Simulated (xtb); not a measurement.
xtb input (GFN1-xTB):

```bash
xtb mol.xyz --gfn 1 --sp --chrg 0 --uhf 1
```
mol.xyz:
```
20

C      3.74306501    -0.01823666     0.06935374
C      2.38821145    -0.71716320     0.00502753
C      1.21189019     0.25537609     0.03509284
C     -0.14843019    -0.43377566    -0.02565932
C     -1.32158030     0.54186008     0.00207876
C     -2.67192091    -0.16191639    -0.07477716
O     -3.77155407     0.63950871    -0.02081190
H      3.87277495     0.66522224    -0.77326176
H      3.83943929     0.56782640     0.98651228
H      4.56506867    -0.73585284     0.04521044
H      2.33080037    -1.32264541    -0.90545306
H      2.29705196    -1.41763593     0.84164758
H      1.29989893     0.95545021    -0.80310198
H      1.26852006     0.86377935     0.94450829
H     -0.23548767    -1.13328474     0.81389477
H     -0.20193427    -1.04430603    -0.93440076
H     -1.29354279     1.14324230     0.91488396
H     -1.24726329     1.24028420    -0.83655495
H     -2.78787561    -0.87587842     0.76830545
H     -2.74242954    -0.81913650    -0.96239355
```

Output:

```
           -------------------------------------------------
          |                Calculation Setup                |
           -------------------------------------------------

           -------------------------------------------------
          |                 G F N 1 - x T B                 |
           -------------------------------------------------

        Reference                      10.1021/acs.jctc.7b00118
      * Hamiltonian:
        H0-scaling (s, p, d)           1.850000    2.250000    2.000000
        zeta-weighting                 0.000000
      * Dispersion:
        s8                             2.400000
        a1                             0.630000
        a2                             5.000000
        s9                             0.000000
      * Repulsion:
        kExp                           1.500000
        rExp                           1.000000
      * Coulomb:
        alpha                          2.000000
        third order                    atomic
        anisotropic                    false
      * Halogen bond correction:
        rad-scale                      1.300000
        damping                        0.440000

          ...................................................
          :                      SETUP                      :
          :.................................................:
          :  # basis functions                  54          :
          :  # atomic orbitals                  54          :
          :  # shells                           40          :
          :  # electrons                        43          :
          :  # halogen bonds                     0          :
          :  max. iterations                   250          :
          :  Hamiltonian                  GFN1-xTB          :
          :  restarted?                      false          :
          :  GBSA solvation                  false          :
          :  PC potential                    false          :
          :  electronic temp.          300.0000000     K    :
          :  accuracy                    1.0000000          :
          :  -> integral cutoff          0.2500000E+02      :
          :  -> integral neglect         0.1000000E-07      :
          :  -> SCF convergence          0.1000000E-05 Eh   :
          :  -> wf. convergence          0.2000000E-04 e    :
          :  Broyden damping             0.4000000          :
          :  net charge                          0          :
          :  unpaired electrons                  1          :
          ...................................................

 iter      E             dE          RMSdq      gap      omega  full diag
   1    -24.5028592 -0.245029E+02  0.767E+00    7.46       0.0  T
   2    -24.5697113 -0.668521E-01  0.475E+00    7.04       1.0  T
   3    -24.5414846  0.282267E-01  0.148E+00    8.52       1.0  T
   4    -24.5777873 -0.363027E-01  0.311E-01    7.72       1.0  T
   5    -24.5797588 -0.197151E-02  0.230E-02    7.92       1.0  T
   6    -24.5797650 -0.617562E-05  0.646E-03    7.92       3.5  T
   7    -24.5797652 -0.179281E-06  0.325E-03    7.92       6.9  T
   8    -24.5797653 -0.122812E-06  0.143E-03    7.92      15.6  T
   9    -24.5797653 -0.144999E-07  0.154E-04    7.92     144.9  T
  10    -24.5797653 -0.146375E-09  0.565E-05    7.92     395.7  T

   *** convergence criteria satisfied after 10 iterations ***

         #    Occupation            Energy/Eh            Energy/eV
      -------------------------------------------------------------
         1        2.0000           -0.7576880             -20.6177
       ...           ...                  ...                  ...
        16        2.0000           -0.5059501             -13.7676
        17        2.0000           -0.4922484             -13.3948
        18        2.0000           -0.4915931             -13.3769
        19        2.0000           -0.4835052             -13.1568
        20        2.0000           -0.4782943             -13.0151
        21        1.9190           -0.4499672             -12.2442
        22        1.0810           -0.4453528             -12.1187 (HOMO)
        23                         -0.1544116              -4.2018 (LUMO)
        24                         -0.1351757              -3.6783
        25                         -0.1279683              -3.4822
        26                         -0.1204430              -3.2774
        27                         -0.1114007              -3.0314
       ...                                ...                  ...
        54                          0.4640242              12.6267
      -------------------------------------------------------------
                  HL-Gap            0.2909412 Eh            7.9169 eV
             Fermi-level           -0.3737711 Eh          -10.1708 eV

 SCC (total)                   0 d,  0 h,  0 min,  0.018 sec
 SCC setup                      ...        0 min,  0.000 sec (  0.715%)
 Dispersion                     ...        0 min,  0.000 sec (  0.440%)
 classical contributions        ...        0 min,  0.000 sec (  0.176%)
 integral evaluation            ...        0 min,  0.004 sec ( 23.319%)
 iterations                     ...        0 min,  0.004 sec ( 23.333%)
 molecular gradient             ...        0 min,  0.009 sec ( 50.895%)
 printout                       ...        0 min,  0.000 sec (  1.043%)

         :::::::::::::::::::::::::::::::::::::::::::::::::::::
         ::                     SUMMARY                     ::
         :::::::::::::::::::::::::::::::::::::::::::::::::::::
         :: total energy             -24.305897748020 Eh    ::
         :: gradient norm              0.062216807137 Eh/a0 ::
         :: HOMO-LUMO gap              7.916913579452 eV    ::
         ::.................................................::
         :: SCC energy               -24.579765302855 Eh    ::
         :: -> electrostatic           0.050593039634 Eh    ::
         :: repulsion energy           0.280778147623 Eh    ::
         :: dispersion energy         -0.006910592789 Eh    ::
         :: halogen bond corr.         0.000000000000 Eh    ::
         :: add. restraining           0.000000000000 Eh    ::
         :: total charge               0.000000000000 e     ::
         :::::::::::::::::::::::::::::::::::::::::::::::::::::

           -------------------------------------------------
          |                Property Printout                |
           -------------------------------------------------

    * Orbital Energies and Occupations

         #    Occupation            Energy/Eh            Energy/eV
      -------------------------------------------------------------
         1        2.0000           -0.7576880             -20.6177
       ...           ...                  ...                  ...
        10        2.0000           -0.5716755             -15.5561
        11        2.0000           -0.5631952             -15.3253
        12        2.0000           -0.5497141             -14.9585
        13        2.0000           -0.5384382             -14.6517
        14        2.0000           -0.5320343             -14.4774
        15        2.0000           -0.5161327             -14.0447
        16        2.0000           -0.5059501             -13.7676
        17        2.0000           -0.4922484             -13.3948
        18        2.0000           -0.4915931             -13.3769
        19        2.0000           -0.4835052             -13.1568
        20        2.0000           -0.4782943             -13.0151
        21        1.9190           -0.4499672             -12.2442
        22        1.0810           -0.4453528             -12.1187 (HOMO)
        23                         -0.1544116              -4.2018 (LUMO)
        24                         -0.1351757              -3.6783
        25                         -0.1279683              -3.4822
        26                         -0.1204430              -3.2774
        27                         -0.1114007              -3.0314
        28                         -0.1014194              -2.7598
        29                         -0.0975213              -2.6537
        30                         -0.0945922              -2.5740
        31                         -0.0720000              -1.9592
        32                         -0.0678340              -1.8459
        33                         -0.0595448              -1.6203
       ...                                ...                  ...
        54                          0.4640242              12.6267
      -------------------------------------------------------------
                  HL-Gap            0.2909412 Eh            7.9169 eV
             Fermi-level           -0.3737711 Eh          -10.1708 eV

  Mulliken/CM5 charges         n(s)   n(p)   n(d)
     1C    -0.08369 -0.23461   1.007  3.077  0.000
     2C    -0.03838 -0.15098   1.027  3.012  0.000
     3C    -0.04378 -0.15477   1.031  3.013  0.000
     4C    -0.05196 -0.16259   1.032  3.019  0.000
     5C    -0.06819 -0.17592   1.043  3.025  0.000
     6C     0.24125  0.16644   1.000  2.759  0.000
     7O    -0.47842 -0.53574   1.798  4.681  0.000
     8H     0.02936  0.08080   0.971  0.000  0.000
     9H     0.02932  0.08075   0.971  0.000  0.000
    10H     0.03228  0.08326   0.968  0.000  0.000
    11H     0.02342  0.07826   0.977  0.000  0.000
    12H     0.02331  0.07816   0.977  0.000  0.000
    13H     0.02652  0.08204   0.973  0.000  0.000
    14H     0.02647  0.08200   0.974  0.000  0.000
    15H     0.02258  0.07809   0.977  0.000  0.000
    16H     0.02344  0.07899   0.977  0.000  0.000
    17H     0.05144  0.10871   0.949  0.000  0.000
    18H     0.05523  0.11237   0.945  0.000  0.000
    19H     0.10718  0.17020   0.893  0.000  0.000
    20H     0.07265  0.13455   0.927  0.000  0.000

Wiberg/Mayer (AO) data.
largest (>0.10) Wiberg bond orders for each atom

 ---------------------------------------------------------------------------
     #   Z sym  total        # sym  WBO       # sym  WBO       # sym  WBO
 ---------------------------------------------------------------------------
     1   6 C    3.995 --     2 C    1.017     9 H    0.987     8 H    0.987
                            10 H    0.986
     2   6 C    3.995 --     1 C    1.017     3 C    1.004    11 H    0.980
                            12 H    0.980
     3   6 C    3.992 --     2 C    1.004     4 C    1.002    14 H    0.979
                            13 H    0.979
     4   6 C    3.994 --     5 C    1.007     3 C    1.002    15 H    0.979
                            16 H    0.979
     5   6 C    3.969 --     4 C    1.007     6 C    0.970    17 H    0.966
                            18 H    0.959
     6   6 C    3.914 --     7 O    1.235     5 C    0.970    20 H    0.872
                            19 H    0.820
     7   8 O    1.507 --     6 C    1.235    19 H    0.107
     8   1 H    1.004 --     1 C    0.987
     9   1 H    1.004 --     1 C    0.987
    10   1 H    1.004 --     1 C    0.986
    11   1 H    1.006 --     2 C    0.980
    12   1 H    1.006 --     2 C    0.980
    13   1 H    1.005 --     3 C    0.979
    14   1 H    1.005 --     3 C    0.979
    15   1 H    1.006 --     4 C    0.979
    16   1 H    1.005 --     4 C    0.979
    17   1 H    1.004 --     5 C    0.966
    18   1 H    1.003 --     5 C    0.959
    19   1 H    0.965 --     6 C    0.820     7 O    0.107
    20   1 H    0.982 --     6 C    0.872
 ---------------------------------------------------------------------------

Topologies differ in total number of bonds
Writing topology from bond orders to xtbtopo.mol

 dipole moment from electron density (au)
     X       Y       Z
   1.4656  -0.9975   0.0055  total (Debye):    4.506

           -------------------------------------------------
          | TOTAL ENERGY              -24.305897748020 Eh   |
Note: The following floating-point exceptions are signalling: IEEE_DENORMAL
normal termination of xtb
          | GRADIENT NORM               0.062216807137 Eh/α |
          | HOMO-LUMO GAP               7.916913579452 eV   |
           -------------------------------------------------

------------------------------------------------------------------------
------------------------------------------------------------------------
 total:
 SCF:
```
